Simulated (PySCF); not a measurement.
## How methods differ on the electron affinity of Po

Po⁻ [Xe] 4f14 5d10 6s2 6p5 (2P) → Po [Xe] 4f14 5d10 6s2 6p4 (3P), as a difference of total energies. Calculation: PySCF 2.14, in aug-cc-pwCVTZ-PP with ECP60MDF (8s7p6d4f1g, 96 functions); scalar relativity through the core potential. Correlated levels: valence: 5s2 5p6 5d10 frozen; valence and next inner shell: nothing frozen outside the core potential. The calculations carry no spin-orbit coupling.

```tsv
method	electron affinity (eV)
UHF	0.912
LDA	2.216
PBE	1.952
PBE0	1.892
r2SCAN	1.872
TPSS	1.920
PW91	2.002
BHandHLYP	1.833
M06-L	1.936
MP2 (valence)	1.697
SCS-MP2 (valence)	1.701
MP2 (valence and next inner shell)	1.804
SCS-MP2 (valence and next inner shell)	1.764
```

Problem. How much does correlation contribute at MP2 (valence and next inner shell)?

Solution. 1.804 − (0.912) = 0.892 eV, measured against UHF.

Spin-orbit coupling is strong in these open shells (close to jj coupling). The scalar numbers leave it out and a first-order estimate fails, so it can dominate the gap to the real levels.

In the anion the highest occupied orbital energy is positive at LDA, PBE, r2SCAN, TPSS, PW91, M06-L, a self-interaction effect; the basis confines that electron, and the energy difference can still be sensible.
